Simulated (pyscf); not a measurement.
O=Mo(OH)(F)(F)–O–SiH₃ (SMILES [O]=[Mo]([OH])([F])([F])[O][SiH3]) -> O=Mo(=O)(F)–F (SMILES [O]=[Mo](=[O])([F])[F]) + HO–SiH₃ (SMILES O[SiH3]), an elimination (singlet surface; O–Si, Mo–O broken, O–Si formed). Structures and frequencies: ωB97X-D3(BJ)/def2-SVP in PySCF. Energies in kJ/mol from the reactant's lowest minimum found.

GFN2-xTB: tblite. 

Task: In single points GFN2-xTB puts the saddle at 86.8 kJ/mol and the reaction energy at +213.3 kJ/mol. Should these be trusted to within a few kcal/mol? Compare with ωB97M-D3(BJ)/def2-TZVP.

Result: ωB97M-D3(BJ)/def2-TZVP gives ΔE‡ = 56.8 kJ/mol and ΔE = +36.4 kJ/mol. GFN2-xTB lies 30.0 kJ/mol over it in the barrier and 176.8 kJ/mol over it in the reaction energy, so on this step it does not hold to within 12.6 kJ/mol. At GFN2-xTB the saddle geometry lies under the separated products; this alone does not rule out a barrier, since the step leads to a bound adduct first. ωB97M-D3(BJ)/def2-TZVP has limits of its own. On the product side the descent ends in an adduct with a Mo–O contact, 63.3 kJ/mol under the separated species and 65.1 kJ/mol under the saddle at ωB97X-D3(BJ)/def2-TZVP. What is counted as broken (Mo–O) persists as a longer contact in the product adduct; parting that adduct is a step of its own. A second saddle between the same species, by transfer of H instead of SiH₃, lies higher at ωB97X-D3(BJ)/def2-SVP; a lower one than both may still exist. In the def2 sets elements past Kr carry core potentials, without spin-orbit coupling.
